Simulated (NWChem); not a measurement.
BH2OCl2F; SMILES of its parts FB(Cl)Cl.O

```xyz
7

B      0.2230     0.0397     0.1830
F      1.1126     0.0326     1.2024
Cl    -0.6757     1.5758    -0.0458
Cl    -0.7559    -1.4971     0.0304
O      1.2441    -0.0979    -1.1475
H      1.1021    -1.0004    -1.4812
H      2.1541    -0.0462    -0.8132
```
Atoms are numbered in this order, from 1.

Computed with NWChem. Coordinates come from a PBE0/def2-SVP optimisation. Vertical excitations in the gas phase.

**Question.** What does the run give for Hartree-Fock/def2-SVPD, CIS? Quantities: lowest excitation, singlet (eV); oscillator strength of that lowest state; lowest state with f > 0.02, singlet (eV); oscillator strength of that bright state; orbital gap (eV).

**Answer.** 
| Quantity | Value |
|---|---|
| lowest excitation, singlet (eV) | 8.93 |
| oscillator strength of that lowest state | 0.046 |
| lowest state with f > 0.02, singlet (eV) | 8.93 |
| oscillator strength of that bright state | 0.046 |
| orbital gap (eV) | 13.08 |
